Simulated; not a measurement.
Reactions of AlH$_{3}$O$_{3}$ (`[OH][Al]([OH])[OH]`).

Calculated with an electronic-structure code (gas phase, PBE0-D4/def2-TZVP geometries, no zero-point term in ΔE). CBS: MP2 limit from def2 TZ/QZ plus the TZ coupled-cluster correction, frozen cores. This one scheme is used for every species. Functionals use def2-TZVPP. Elements past krypton have def2 core potentials. For As, Br, Ge, Se, Sn outer-core shells are correlated without core-valence functions, which leaves a few kJ/mol of doubt a bond. Scalar relativity is left out up to krypton. Each species was taken in one conformer, which may not be the lowest. Close contacts that the SMILES don't draw, and that count in the energies: H···Si 1.63 Å in `O[SiH]1C[SiH2]1`.

```tsv
reaction	r2SCAN-D4 (kcal/mol)	HF/CBS(def2) (kcal/mol)	MP2/CBS(def2) (kcal/mol)	CCSD(T)/CBS(def2) (kcal/mol)
`[OH][Al]([OH])[OH]` + `CC[SiH2][AlH2]` → `C[CH2][Al]([OH])[OH]` + `O[SiH2][AlH2]`	14.6	12.9	15.0	14.5
`[OH][Al]([OH])[OH]` + `CC` → `C[CH2][Al]([OH])[OH]` + H₂O	35.6	40.0	35.1	34.5
`[OH][Al]([OH])[OH]` + `O[B-]1(F)OC(C(F)(F)F)=CC(C(F)(F)F)=[O+]1` → `[OH][Al-]1([OH])[O]C(C(F)(F)F)=CC(C(F)(F)F)=[O+]1` + `OB(O)F`	-31.0	-37.9	-30.2	-30.9
`[OH][Al]([OH])[OH]` + H₂ → `[OH][AlH][OH]` + H₂O	28.8	25.6	28.8	27.2
`[OH][Al]([OH])[OH]` + `[CH3][SnH]([F])[Br]` → `[OH][Al]([OH])[Br]` + `[CH3][SnH]([OH])[F]`	13.2	15.0	13.7	13.5
`[OH][Al]([OH])[OH]` + `ClC[SiH2]Cl` → `[OH][Al]([OH])[Cl]` + `O[SiH2]CCl`	-5.5	-7.0	-4.4	-4.9
`[OH][Al]([OH])[OH]` + `[SeH][SiH]1C[SiH2]1` → `[OH][Al]([OH])[SeH]` + `O[SiH]1C[SiH2]1`	7.3	7.3	8.7	6.9
`[OH][Al]([OH])[OH]` + `CC(C)C=O` → `C[CH](C)[Al]([OH])[OH]` + `O=CO`	26.1	31.6	30.1	29.4
`[OH][Al]([OH])[OH]` + `CN[AsH]N` → `C[NH][Al]([OH])[OH]` + `N[AsH]O`	5.6	5.9	7.0	6.5
`[OH][Al]([OH])[OH]` + `N[CH2][GeH2][NH2]` → `N[CH2][Al]([OH])[OH]` + `[NH2][GeH2][OH]`	23.4	24.0	25.5	24.7
```

Largest T1 diagnostic: 0.016, for `O=CO`.

Wall times of runs on species here (2 to 19 atoms): PBE0-D4/def2-TZVPP single point (29 runs), 0.05 to 14 s each on 2 to 11 threads, plus one NVIDIA H100 GPU for 3 of the runs; PBE0-D4/def2-TZVP vibrational analysis (21 runs), 0.15 s to 4 min each on 2 to 4 threads. They ran on various AMD EPYC, Arm Neoverse and Intel Xeon processors (where recorded). Some hosts and some GPUs were shared, and the program was a development build.
